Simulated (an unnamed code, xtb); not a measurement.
One start relaxed at several levels (xtb for GFN2-xTB, else the unnamed code in def2-TZVP; correlated levels with the program's default frozen cores; the unnamed code runs restricted): digermane (intended: SMILES [GeH3][GeH3]), torsions set: H3-Ge1-Ge2-H6 = 0 deg.

```xyz
8

Ge    -0.0551    -0.8579     0.8103
Ge     0.0550     0.8582    -0.8107
H      0.4103    -2.1859     0.2964
H     -1.4404    -1.0928     1.3298
H      0.7834    -0.5809     2.0204
H      0.5754     0.3872    -2.1341
H      0.9476     1.9924    -0.4092
H     -1.2762     1.4799    -1.1026
```
Charge 0, spin multiplicity 1.

MP2 started from a stationary point reached with PBE/def2-TZVP. The start has about D3h symmetry, which a relaxation tends to keep; saddle points are then followed down their imaginary modes, and whether a run stops on one can hang on numerical noise. Bonds are judged by distance (1.2 times the sum of covalent radii, 1.32 for bridging hydrogen, 1.5 where pieces are held stiffly; atoms across a flat four-ring of two O, N, S or halogen bridges, and doubly bridged s-block atoms, are not joined).

```json
[
 {"level": "GFN2-xTB", "first stationary point": "probably a shallow saddle point (36i cm⁻¹; another run reaches a lower structure with the same bonds)", "lowering from it (kcal/mol)": "0.1", "final structure": "same bonds", "point group": "D3", "Ge–Ge bonds (Å)": "2.363", "Ge–H bonds (Å)": "1.498", "lowest mode (cm⁻¹)": "32", "rough cost (core-s, shared machine)": "-"},
 {"level": "PBE", "first stationary point": "first-order saddle, 101i cm⁻¹", "lowering from it (kcal/mol)": "0.6", "final structure": "same bonds", "point group": "D3d", "Ge–Ge bonds (Å)": "2.435", "Ge–H bonds (Å)": "1.548", "lowest mode (cm⁻¹)": "102", "rough cost (core-s, shared machine)": "300"},
 {"level": "PBE0", "first stationary point": "first-order saddle, 106i cm⁻¹", "lowering from it (kcal/mol)": "0.7", "final structure": "same bonds", "point group": "D3d", "Ge–Ge bonds (Å)": "2.422", "Ge–H bonds (Å)": "1.537", "lowest mode (cm⁻¹)": "106", "rough cost (core-s, shared machine)": "400"},
 {"level": "MP2", "first stationary point": "first-order saddle, 115i cm⁻¹", "lowering from it (kcal/mol)": "0.8", "final structure": "same bonds", "point group": "D3d", "Ge–Ge bonds (Å)": "2.402", "Ge–H bonds (Å)": "1.528", "lowest mode (cm⁻¹)": "117", "rough cost (core-s, shared machine)": "1000 (from a pre-relaxed start)"}
]
```
